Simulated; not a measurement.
Reactions of C3H6FI (`CC(I)CF`).

Computed with an electronic-structure code on PBE0-D4/def2-TZVP structures; ΔE is electronic, products minus reactants. CCSD(T)/CBS adds triple-zeta CCSD(T) − MP2 to the extrapolated MP2 energy (def2 sets, frozen cores). This one scheme is used for every species. DFT in def2-TZVPP. def2 core potentials past Kr. For Ge, I outer-core shells are correlated without core-valence functions, which leaves a few kJ/mol of doubt a bond. Scalar relativity is left out up to krypton. One conformer a species, not always the lowest.

| reaction | CCSD(T)/CBS(def2) (kJ/mol) |
| --- | --- |
| `CC(I)CF` + H₂ → `FCCI` + CH₄ | -63 |
| `CC(I)CF` + `CNBN` → `CN(C)BN` + `FCCI` | 28 |
| `CC(I)CF` + H₂ → `CCCF` + HI | -56 |
| `CC(I)CF` + `CI` → `CC(I)CI` + `CF` | ? |
| `CC(I)CF` + `N#CO` → `N#COCF` + `CCI` | ? |
| `CC(I)CF` + `[F][GeH2][SiH3]` → `F[CH2][GeH]([F])[SiH3]` + `CCI` | -1 |
| `CC(I)CF` + CH₃NH₂ → `CNC` + `FCCI` | 32 |
| `CC(I)CF` + H₂ → `CCI` + `CF` | ? |
| `CC(I)CF` + H–F → `CC(F)CF` + HI | 39 |

Problem. Fill in the missing values. (Best estimate.)

Solution. Computed: `CC(I)CF` + `CI` → `CC(I)CI` + `CF`: -2.9 kJ/mol; `CC(I)CF` + `N#CO` → `N#COCF` + `CCI`: +29.8 kJ/mol; `CC(I)CF` + H₂ → `CCI` + `CF`: -44.3 kJ/mol.

Largest T1 diagnostic: 0.014, for `N#CO`.

Wall times of runs on species here: PBE0-D4/def2-TZVP vibrational analysis (17 runs), 0.15 s to 3 min each. They ran on 2 to 4 threads of various AMD EPYC, Arm Neoverse and Intel Xeon processors (where recorded), plus one NVIDIA H100 GPU for one of the runs. Some shared hosts and GPUs; development build.
